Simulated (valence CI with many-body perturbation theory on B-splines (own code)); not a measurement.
No⁶²⁺: what the settings do

Calculated by configuration interaction combined with many-body perturbation theory (CI+MBPT): four valence electrons over a frozen Dirac-Fock core [Kr], a basis of 6 s, 6 p, 5 d, 5 f, 1 g functions for each j, with the one-electron correlation potential Σ1, the two-electron term Σ2, the three-electron term Σ3, Breit, model QED; selected CI, second order for the rest, scaled by the run's own slope (own B-spline code, finite nucleus).

The last digits are not significant, and no measured levels were compared; by estimate large intervals hold to a few tenths of a per cent, small ones and those within an open d or f shell to about a per cent. The list stops below the first excitations out of the core. Only levels of the ground parity were solved; by the run's estimate the other parity begins above the list, which can be wrong where configurations are misplaced.

The reference run has the lowest level (4d3/2^4) J=0 and an ionisation energy of 4235.56 eV. Its largest variational space holds 8610 state functions.

Levels are named by their leading jj configuration (3d3/2^4 stands for four electrons in 3d with j = 3/2), which in mixed levels can hold well under half, so a name can repeat and another be missing. Letters in brackets count levels of one name in rising energy.

Changed runs:
A. box radius (bohr) 2.3703 → 1.27; lowest core n in screening and Σ2 2 → 4
B. factor on the speed of light 1 → 100; QED terms on → off
C. Breit term on → off; QED terms on → off
D. box radius (bohr) 2.3703 → 0.55 (bad on purpose)

Excitation energies of the reference run in cm⁻¹, and shifts in cm⁻¹:

```
                    Level  Reference      A       C       D
      (4d3/2^3 4d5/2) J=1     751193   -229  +10805        
      (4d3/2^3 4d5/2) J=4     814050   +175  +14783        
      (4d3/2^3 4d5/2) J=2     832796   +358  +12506        
      (4d3/2^3 4d5/2) J=3     846734   +525  +12827        
(4d3/2^2 4d5/2^2) J=2 [a]    1542820   -276  +21830        
    (4d3/2^2 4d5/2^2) J=0    1546770   -441  +20921        
(4d3/2^2 4d5/2^2) J=4 [a]    1564560   -173  +24839        
(4d3/2^2 4d5/2^2) J=3 [a]    1571910    -14  +23295        
    (4d3/2^2 4d5/2^2) J=5    1591530    +68  +26837        
    (4d3/2^2 4d5/2^2) J=6    1609360   +138  +29436        
    (4d3/2^2 4d5/2^2) J=1    1618090   +183  +22416        
(4d3/2^2 4d5/2^2) J=3 [b]    1628370   +304  +24248        
   Ionisation energy (eV)    4235.56  -0.30   +4.19  -32.09
```

A blank means that the level has no clear partner in that run.

Run B ends with another lowest level, (4d3/2^2 4d5/2^2) J=0, and an ionisation energy of 4148.92 eV.

Cost: 5 timed runs behind this took 16 to 37 s of wall time each (median 36 s), on one thread of Arm Neoverse V1. The hosts were shared with other jobs.
